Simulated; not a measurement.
Gas-phase reaction in SMILES: [TeH][Ge]([TeH])([TeH])[TeH] → [Te][Ge]([TeH])([TeH])[TeH] + H atom (the H-Te bond at the site shown breaks; other sites are not compared here)
Structures are relaxed separately at B3LYP-D3(BJ)/def2-TZVP, one conformer each, not searched for the lowest. Frequencies are from the program.

Quantity: bond dissociation energy (enthalpy at 298 K, with B3LYP-D3(BJ) rigid-rotor harmonic-oscillator terms), in kJ/mol. Valence correlation only, unless marked. Open shells are spin-unrestricted. Spin-orbit coupling is left out. Frozen are the shells of the preceding noble gas and the d and f shells that filled before the atom's block. Past Kr the def2 sets carry scalar-relativistic core potentials. STO-3G rows are all-electron and non-relativistic. Basis-set limits of correlation are two-point, X^-3; Hartree-Fock from the larger set.

```
level                                      program  bond dissociation energy (kJ/mol)
----------------------------------  --------------  ---------------------------------
PBE-D3(BJ)/def2-TZVPD              unnamed + dftd3                              269.7
PBE-D4/def2-TZVPD                  unnamed + dftd4                              269.4
BLYP/def2-TZVPD                            unnamed                              267.7
revPBE-D4/def2-TZVPD               unnamed + dftd4                                ___
r2SCAN-D4/def2-TZVPD               unnamed + dftd4                              273.8
B97M-V/def2-TZVPD                          unnamed                              280.6
BHLYP-D3(BJ)/def2-TZVPD            unnamed + dftd3                                ___
HSE06-D4/def2-TZVPD                unnamed + dftd4                              275.5
CAM-B3LYP-D4/def2-TZVPD            unnamed + dftd4                              290.0
SCS-MP2/def2-TZVPP                         unnamed                              289.1
SCS-MP2/def2-QZVPP                         unnamed                              294.3
CCSD/STO-3G                                unnamed                              346.6
CCSD(T)/CBS(def2-TZVPP,def2-QZVPP)         unnamed                                ___
```

Q: What belongs in the gaps?

A: 
- revPBE-D4/def2-TZVPD, bond dissociation energy (kJ/mol): 267.2
- BHLYP-D3(BJ)/def2-TZVPD, bond dissociation energy (kJ/mol): 283.7
- CCSD(T)/CBS(def2-TZVPP,def2-QZVPP), bond dissociation energy (kJ/mol): 291.9
